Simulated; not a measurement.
A set of 12 reactions (ligand exchange), with CCSD(T)/CBS values in kJ/mol:

```
                                                               reaction      ΔE
                            `[SiH3]O[Si]S` + H₂S → `S[Si]S` + `O[SiH3]`    36.8
                         `CO[SiH](C)S` + CH₃NH₂ → `CN[SiH](C)S` + CH₃OH    49.0
   `F[SiH]([SiH3])[SiH3]` + `N=CCl` → `[SiH3]/N=C/Cl` + `F[SiH2][SiH3]`   -46.3
`O[SiH](Cl)[SiH2]F` + `N[SiH](O)O` → `O[SiH](O)N[SiH](O)Cl` + `F[SiH3]`  -106.2
            `N[SiH](O)[Si](N)(O)O` + HBr → `N[SiH](O)Br` + `N[SiH](O)O`  -123.5
          `O[SiH2]/C=C\[SiH](O)O` + H–F → `O[SiH2]/C=C\[SiH](O)F` + H₂O   -51.2
             `C[NH][GeH2][Cl]` + `N=CS` → `S/C=[N]/[GeH2][Cl]` + CH₃NH₂     8.0
                                   `BCB(C)Cl` + HBr → `CB(Cl)Br` + `BC`   -58.4
                                    `N#CBCl` + CH₃NH₂ → `CNBCl` + `C#N`  -109.5
                           `[OH][Ge][SH]` + NH₃ → `[NH2][Ge][SH]` + H₂O    13.8
                  `CO[SiH](F)SC` + `C[SeH]` → `CO[SiH](F)[Se]C` + CH₃SH     2.5
              `B[CH2][SnH2][Cl]` + `CC=N` → `BN=CC` + `[CH3][SnH2][Cl]`   -88.6
```

Calculated with an electronic-structure code (gas phase, PBE0-D4/def2-TZVP geometries, no zero-point term in ΔE). CCSD(T)/CBS adds triple-zeta CCSD(T) − MP2 to the extrapolated MP2 energy (def2 sets, frozen cores). This one scheme is used for every species. Double bonds are as drawn, so ΔE can hold a change between cis and trans. Functionals use def2-TZVPP. B3LYP here is the variant with VWN-RPA as its local correlation; programs differ in this. Elements past krypton have def2 core potentials. For Br, Ge, Se, Sn outer-core shells are correlated without core-valence functions, which leaves a few kJ/mol of doubt a bond. Scalar relativity is left out up to krypton. One conformer a species, not always the lowest.

Question: Give the mean, mean absolute and largest difference (level minus CCSD(T)/CBS, kJ/mol) for: PBE-D4, B3LYP-D4, ωB97X-V, ωB97M-V, B2PLYP, PBE, r2SCAN, HF/def2-TZVPP, MP2/def2-TZVPP, SCS-MP2/def2-TZVPP, CCSD/def2-TZVPP, MP2/def2-QZVPP, SCS-MP2/def2-QZVPP, MP2/CBS(def2). (Best estimate.)

Answer: the program gave:
```
             level  mean  mean absolute  largest
            PBE-D4   3.3            9.5     22.3
          B3LYP-D4   0.8            4.4    -17.2
           ωB97X-V   2.0            3.3      6.2
           ωB97M-V   0.0            2.7     -6.2
            B2PLYP  -0.6            4.1    -12.8
               PBE   3.0            9.7     27.2
            r2SCAN  -0.1            4.5    -15.8
     HF/def2-TZVPP  -2.0            8.5    -22.5
    MP2/def2-TZVPP  -2.5            3.4    -11.3
SCS-MP2/def2-TZVPP  -1.4            4.1    -12.8
   CCSD/def2-TZVPP   1.1            2.0      8.2
    MP2/def2-QZVPP  -3.1            3.5    -11.5
SCS-MP2/def2-QZVPP  -2.0            3.7    -12.9
     MP2/CBS(def2)  -3.6            4.0    -10.9
```

The largest T1 diagnostic in the set is 0.015, for `S[Si]S` (customary mark 0.02).

CCSD(T)/CBS is a level of theory with its own doubt, and the functionals carry their triple-zeta basis error, so these figures describe this set and don't rank the functionals.

Wall-clock times of runs on species here (2 to 15 atoms): PBE-D4/def2-TZVPP single point (43 runs), 0.2 to 12 s each on 2 to 4 threads, plus one NVIDIA H100 GPU for 7 of the runs; B3LYP-D4/def2-TZVPP single point (43 runs), 0.25 to 12 s each on 2 to 4 threads, plus one NVIDIA H100 GPU for 7 of the runs; wB97X-V/def2-TZVPP single point (43 runs), 0.4 to 19 s each on 2 to 4 threads, plus one NVIDIA H100 GPU for 7 of the runs; CCSD(T)/def2-QZVPP single point (15 runs), 0.75 s to 11 min each on 2 to 4 threads, plus one NVIDIA H100 GPU for 5 of the runs; CCSD(T)/def2-TZVPP single point (43 runs), 0.25 s to 14 min each on 2 to 4 threads, plus one NVIDIA H100 GPU for 10 of the runs; PBE0-D4/def2-TZVP vibrational analysis (33 runs), 0.8 s to 4.4 min each on 2 to 4 threads. They ran on various AMD EPYC, Arm Neoverse and Intel Xeon processors (where recorded). Some hosts and some GPUs were shared, and the program was a development build.
